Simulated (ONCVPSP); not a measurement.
# krypton (Kr): variants of one ONCV potential

Base potential:

ONCVPSP 4.0.1 input, shortened (lines: element, Z, core and valence counts, functional; n l f; lmax; l rc ep ncon nbas qcut; lloc lpopt rc5 dvloc0; l nproj debl; icmod fcfact rcfact), PBE, scalar-relativistic:

```
  Kr 36.00    6    2        4      upf
    1    0    2.00
    2    0    2.00
    2    1    6.00
    3    0    2.00
    3    1    6.00
    3    2   10.00
    4    0    2.00
    4    1    3.00
    2
    0    1.30    0.00    5   10    4.90
    1    1.55    0.00    4    7    5.50
    2    1.15    0.41    3    7    7.70
    4    3    0.80    6.00
    0    1    2.80
    1    2    1.70
    2    2    0.40
    1    0.45    0.00
```

All-electron outer shells of the reference configuration (PBE, scalar-relativistic, ld1.x):

| shell | level (eV) | outermost node (bohr) | outermost maximum (bohr) |
| --- | --- | --- | --- |
| 3p | -235.61 | 0.20 | 0.46 |
| 3d | -121.75 | – | 0.41 |
| 4s | -59.10 | 0.64 | 1.31 |
| 4p | -43.32 | 0.67 | 1.44 |

Cutoffs, loose and tight: the cutoffs (Ha) at which the residual kinetic energy of the hardest occupied pseudo-wave falls to 1 and 0.1 mHa per electron. They do not see the model core or the augmentation charge, which bear on the density cutoff. Test errors are all-electron minus pseudo excitation energies from the reference, over the configurations 4s2 4p6; 4s2 4p5; 4s2 4p4; 4s2 4p5.5. A dash means not determined; rows that change the core or the reference have their own tests.

A true bound ghost makes a file unfit for plane-wave use even where its test errors are small: the radial tests pick states by their node count and pass the ghost by.

```csv
change,outcome,"cutoff, loose","cutoff, tight",bound ghosts,GHOST(+) flags above zero,largest test error (meV)
base,generated,23 Ha,71 Ha,"s, d",d,4 of 4 tests not solved or not reliable
"all radii but the core radius scaled by about 0.77 (s 1.00, p 1.20, d 0.88 bohr); local potential polynomial inside 0.62 bohr (lpopt 3, dvloc0 6 Ha)","failed: optimize: ERROR ps0norm > uunorm, code will stop",–,–,–,–,–
"all radii but the core radius scaled by about 0.91 (s 1.18, p 1.40, d 1.04 bohr); local potential polynomial inside 0.72 bohr (lpopt 3, dvloc0 6 Ha)",generated,160 Ha,212 Ha,"s, d",p,+3.2
"all radii but the core radius scaled by about 1.11 (s 1.44, p 1.72, d 1.28 bohr); local potential polynomial inside 0.88 bohr (lpopt 3, dvloc0 6 Ha)",generated,26 Ha,121 Ha,"d, s",none,+16
"all radii but the core radius scaled by about 1.21 (s 1.58, p 1.88, d 1.40 bohr); local potential polynomial inside 0.98 bohr (lpopt 3, dvloc0 6 Ha)","generated, projector energies reset by the program",23 Ha,105 Ha,none,d,-4.4
"all radii but the core radius scaled by about 1.29 (s 1.68, p 2.00, d 1.48 bohr); local potential polynomial inside 1.04 bohr (lpopt 3, dvloc0 6 Ha)","generated, projector energies reset by the program",19 Ha,92 Ha,none,d,-18
```

Reading the sweep of the scale of all radii but the core radius (base = 1) (base included, trends over the rows without a ghost): Bound ghosts are found at 0.91, 1, 1.11. The generation fails at 0.77.

Run times: 6 timed runs behind this (1 unconverged or failed) lasted 0.31 to 3.5 s of wall time each (median 3.2 s), on one thread (processor not recorded).
